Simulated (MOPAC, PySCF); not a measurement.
Bonds broken one at a time in the series cyclopropyl-X. Gas-phase values, no solvent. One relaxed conformer stands for each flexible species; it need not be the lowest. Strings in code marks are SMILES.

Quantity: electronic energy of isomers of C4H5N relative to `N#CC1CC1`, in kcal/mol. Semi-empirical values (MOPAC) are differences of heats of formation.

Level 1: PBE-D3(BJ)/def2-TZVP // TPSSh-D3(BJ)/def2-TZVP (PySCF)
Level 2: B3LYP/3-21G // TPSSh-D3(BJ)/def2-TZVP (PySCF)
Level 3: PBE/6-31G* // TPSSh-D3(BJ)/def2-TZVP (PySCF)
Level 4: PM7 // TPSSh-D3(BJ)/def2-TZVP (MOPAC)

```tsv
species	level 1	level 2	level 3	level 4
`[C-]#[N+]C1CC1`	23.9	26.1	24.6	18.5
```
